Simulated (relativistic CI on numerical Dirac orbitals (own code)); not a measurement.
**Cm⁷⁴⁺: q coefficients and field-shift factors**

Computed by Dirac-Coulomb-Breit CI, orbitals from a KLI potential per configuration, derivatives by finite differences, unscaled Slater integrals, QED left out (own radial code, finite nucleus).

CI space (outside the closed core [Ne] 3s2): 3p6 3d4, 3p5 3d5, 3p4 3d6, 3p6 3d3 4p, 3p6 3d2 4s2, 3p6 3d2 4s 4p. Levels of other configurations are missing.

With x = (α/α₀)² − 1 an excitation energy changes as ω = ω₀ + qx; K = 2q/ω₀ is the relative enhancement. Terms are leading LS components, so labels can repeat. The field-shift factor is F = δν/δ⟨r²⟩ for the transition from the lowest level.

Lowest level 3p6 3d4 3P_0.

```tsv
Level	ω₀ (cm⁻¹)	q (cm⁻¹)	F (GHz/fm²)
3p6 3d4 5D_1	1891264	2.058e+06	182
3p6 3d4 1G_4	2011838	2.023e+06	183
3p6 3d4 1D_2	2074456	2.057e+06	186
3p6 3d4 3F_3	2107930	2.052e+06	186
3p6 3d4 5D_2	3870556	4.108e+06	365
3p6 3d4 5D_0	3882923	4.125e+06	367
3p6 3d4 3H_4	3902664	4.093e+06	366
3p6 3d4 5D_3	3935179	4.11e+06	367
3p6 3d4 3H_5	3954658	4.071e+06	366
3p6 3d4 1I_6	3977200	4.048e+06	366
3p6 3d4 3D_1	4045960	4.122e+06	369
3p6 3d4 3F_3	4056588	4.091e+06	368
3p6 3d4 3G_4	4064498	4.082e+06	369
3p6 3d4 3F_2	4095150	4.101e+06	369
3p6 3d4 3F_2	4241673	4.121e+06	374
3p6 3d4 3F_4	4301802	4.111e+06	373
3p6 3d4 1D_2	4471212	4.144e+06	379
3p6 3d4 1S_0	4684650	4.179e+06	385
3p5 3d5 3F°_4	5442328	2.381e+06	349
3p5 3d5 3P°_2	5513702	2.39e+06	349
3p5 3d5 3D°_3	5626489	2.401e+06	352
3p6 3d4 5D_4	5891769	6.163e+06	549
3p6 3d4 5D_3	5909282	6.17e+06	550
```

At this charge energies of transitions that change n are usually good to better than 1 %, and those within a shell (Δn = 0) to a few per cent.

Task: Which transition from the lowest level has the largest |K|?

Result: 3p6 3d4 5D_1 at 1891264 cm⁻¹, K = 2.18.
